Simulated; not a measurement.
`C[SiH](O)[SiH2]O` → `C[SiH2]O` + `O[SiH]`  (silylene formation by 1,1-elimination)

Program: an electronic-structure code. Geometries: PBE0-D4/def2-TZVP. ΔE: electronic, gas phase. CCSD(T)/CBS is the MP2 limit (def2-TZVPP, def2-QZVPP) plus CCSD(T) − MP2 in def2-TZVPP, frozen cores. This one scheme is used for every species. DFT in def2-TZVPP. Each species was taken in one conformer, which may not be the lowest.

`C[SiH](O)[SiH2]O`:

Cartesian coordinates in Å:
```
C -0.500 1.742 -1.152
Si 0.263 0.076 -0.827
O 1.866 0.282 -0.468
Si -0.611 -1.053 1.044
O 0.786 -1.701 1.681
H 0.025 2.245 -1.968
H -0.448 2.379 -0.266
H -1.549 1.636 -1.441
H 0.102 -0.771 -2.047
H 2.213 -0.339 0.179
H -1.267 -0.154 2.042
H -1.602 -2.127 0.736
H 0.723 -2.215 2.487
```

`C[SiH2]O`:

Z-matrix (Å, degrees):
```
C
Si 1 1.863
H 1 1.093 2 111.0
H 1 1.094 2 110.2 3 119.8
H 1 1.093 2 111.5 3 -120.7
O 2 1.652 1 112.6 3 57.7
H 2 1.492 1 108.9 3 -179.5
H 2 1.483 1 110.6 3 -59.4
H 6 0.957 2 117.7 1 68.6
```

`O[SiH]`:

Z-matrix (Å, degrees):
```
O
Si 1 1.657
H 1 0.961 2 114.2
H 2 1.532 1 94.4 3 180.0
```

```csv
level,ΔE (kcal/mol)
r2SCAN-D4,45.5
PBE0-D4,45.3
ωB97X-V,43.6
B2PLYP,38.5
PBE,40.5
r2SCAN,44.8
PBE0,43.1
MP2/def2-TZVPP,41.9
```

Task: What does CCSD(T)/CBS give? (An estimate is asked.)

Result: Computed: +40.9 kcal/mol. The listed levels differ from it by 4.6, 4.4, 2.7, -2.4, -0.4, 3.9, 2.2, 1.0 kcal/mol.

Largest T1 diagnostic among the species: 0.016.

The D4 term adds +4.0 kcal/mol with B3LYP and +2.2 kcal/mol with PBE0; it sums over pairs of atoms, weighted by their polarisabilities, and B3LYP, whose exchange is more repulsive, gets the larger term. In def2-TZVPP, CCSD(T) changes the Hartree–Fock value by +2.8 kcal/mol (the triples alone add +0.6 kcal/mol) and MP2 changes it by +5.4 kcal/mol. From PBE to PBE0 (25 % exact exchange), in def2-TZVPP and without D4, ΔE moves by +2.6 kcal/mol.

B3LYP here is the variant with VWN-RPA as its local correlation; programs differ in this.

CCSD(T)/CBS has its own doubt, a few kJ/mol and more with outer-core shells, so smaller differences from it don't rank the levels.

Wall times of runs on species here (4 to 13 atoms): PBE0-D4/def2-TZVPP single point (3 runs), 0.3 to 3.9 s each on 2 to 4 threads; wB97X-V/def2-TZVPP single point (3 runs), 0.95 to 9.5 s each on 2 to 4 threads; MP2/def2-QZVPP single point, 26 s on 4 threads; PBE0-D4/def2-TZVP vibrational analysis (2 runs), 6 s to 2.1 min each on 2 to 4 threads. The processor was Arm Neoverse V2 (where recorded). Some hosts were shared, so the times are rough. The program was a development build.
